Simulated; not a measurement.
Input:

Input:
```yaml
crystal:
  periodic: [false, false, false]
  atoms:
    - {symbol: Cu, position_ang: [-0.00000000, -0.00000000, -0.05029224]}
    - {symbol: H, position_ang: [0.00000000, 0.00000000, 1.45847494]}
basis:
  gaussian:
    orbitals: def2-SVP
total_charge: 1
magnetization: {spin_polarized: true, initial_magnetization: 1}
correlation: {method: ccsdt, electrons: outside_noble_gas}
```

### Question
What final total energy does it print?

### Answer
-1639.22518 Eh (CCSDT/def2-SVP). The basis has 36 functions. The reference for this CuH⁺ doublet is a UHF saddle point (-1638.9484 Eh), not the lowest UHF solution found (-1638.9592 Eh); of the three determinants compared at CCSD, it gave the lowest energy.
